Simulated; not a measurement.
Hf I, 72 electrons, occupied as [Xe] 4f14 5d3.5 6s0.5 (fractional occupations, a model configuration). Method: scalar-relativistic Kohn-Sham, PBE, spin-unpolarised, spherical densities, point nucleus; computed with a radial shooting solver on a logarithmic mesh with Libxc functionals.

Unscreened Slater integrals over Kohn-Sham orbitals (hartree).

| integral | value |
|---|---|
| F0(5d,5d) | 0.33300 |
| F2(5d,5d) | 0.15585 |
| F4(5d,5d) | 0.098057 |
| F0(5d,6s) | 0.27795 |
| G2(5d,6s) | 0.10030 |
| F0(5d,4f) | 0.46401 |
| F2(5d,4f) | 0.087134 |
| F4(5d,4f) | 0.039119 |
| G1(5d,4f) | 0.037234 |
| G3(5d,4f) | 0.029441 |
| G5(5d,4f) | 0.022220 |
| F0(5d,5p) | 0.43035 |
| F2(5d,5p) | 0.17633 |
| G1(5d,5p) | 0.19315 |
| G3(5d,5p) | 0.11671 |
| F0(6s,6s) | 0.25233 |
| F0(6s,4f) | 0.33339 |
| G3(6s,4f) | 0.0088136 |
| F0(6s,5p) | 0.31948 |
| G1(6s,5p) | 0.021809 |
| F0(4f,4f) | 1.3755 |
| F2(4f,4f) | 0.65094 |
| F4(4f,4f) | 0.40792 |
| F6(4f,4f) | 0.29335 |
| F0(4f,5p) | 0.81385 |
| F2(4f,5p) | 0.26358 |
| G2(4f,5p) | 0.12841 |
| G4(4f,5p) | 0.10009 |
| F0(5p,5p) | 0.66786 |
| F2(5p,5p) | 0.35783 |

Derived for the open shells (J is the average intra-shell exchange parameter used in DFT+U). 5d: Racah B = F2/49 - 5 F4/441 = 0.002069 hartree, C = 35 F4/441 = 0.007782 hartree, C/B = 3.76, F4/F2 = 0.629, J = (F2 + F4)/14 = 0.01814 hartree.

Time and hardware: the calculation behind this took 0.19 s (wall time) on one thread (processor not recorded).
